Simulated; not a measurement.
Geometry optimisation, RKS PBE/6-31G* in the program.

input.yaml

```yaml
crystal:
  periodic: [false, false, false]
  atoms:
    - { symbol: B, position_ang: [0.0, 0.0, 0.0] }
    - { symbol: F, position_ang: [0.0, 0.0, 1.67] }
    - { symbol: Cl, position_ang: [1.6108, 0.0, -0.93] }
    - { symbol: Cl, position_ang: [-1.6108, 0.0, -0.93] }
    - { symbol: P, position_ang: [0.0924, -2.0952, 0.6969] }
    - { symbol: H, position_ang: [-0.6759, -2.9172, -0.1694] }
    - { symbol: H, position_ang: [1.442, -2.5368, 0.6936] }
    - { symbol: H, position_ang: [0.047, -1.0662, 1.6663] }
basis:
  gaussian: { orbitals: "6-31G*" }
hamiltonian:
  xc: pbe
relax:
  f_tol: 0.15
  max_steps: 25
  restrain:
    - { distance: [0, 4], at: 1.91, k: 30.0 }
    - { distance: [7, 1], at: 0.92, k: 30.0 }
    - { distance: [0, 1], at: 2.52, k: 30.0 }
    - { distance: [7, 4], at: 2.62, k: 30.0 }
```

Command:

```bash
$ dft run input.yaml --threads 2 --pin off --max-ram 3072MiB --backend cpu --events-out ev --progress --plain --runs-dir out
```

Problem. Where does it end, and by what steps?

Solution. The forces met the threshold. The restraints hold the end off the free minimum. After 9 steps the energy has fallen by 2.738 eV (the restraints' own energy left out); H8 moved furthest, 0.97 Å. Parted: P5–H8 (1.41 → 2.62 Å).

```json
{"step": "0", "energy less start (eV)": "0.0000", "largest force component (eV/Å)": "6.708", "accepted": "yes"}
{"step": "1", "energy less start (eV)": "-0.9202", "largest force component (eV/Å)": "4.123", "accepted": "yes"}
{"step": "2", "energy less start (eV)": "-1.1383", "largest force component (eV/Å)": "3.615", "accepted": "yes"}
{"step": "3", "energy less start (eV)": "-1.5396", "largest force component (eV/Å)": "2.787", "accepted": "yes"}
{"step": "4", "energy less start (eV)": "-2.0871", "largest force component (eV/Å)": "1.521", "accepted": "yes"}
{"step": "5", "energy less start (eV)": "-2.5212", "largest force component (eV/Å)": "0.985", "accepted": "yes"}
{"step": "6", "energy less start (eV)": "-2.7014", "largest force component (eV/Å)": "0.451", "accepted": "yes"}
{"step": "7", "energy less start (eV)": "-2.7301", "largest force component (eV/Å)": "0.769", "accepted": "yes"}
{"step": "8", "energy less start (eV)": "-2.7332", "largest force component (eV/Å)": "0.752", "accepted": "yes"}
{"step": "9", "energy less start (eV)": "-2.7382", "largest force component (eV/Å)": "0.540", "accepted": "yes"}
```

```xyz
8
Properties=species:S:1:pos:R:3
B 0.105 -0.633 -0.345
F -0.018 0.400 1.954
Cl 1.583 0.241 -0.757
Cl -1.458 0.005 -0.868
P 0.165 -2.317 0.574
H -0.688 -3.071 -0.289
H 1.408 -2.810 0.074
H -0.191 -0.431 2.355
```

Time of the run: 24 s on 2 threads of Arm Neoverse V1, with other jobs on the host, peak memory 0.15 GiB.
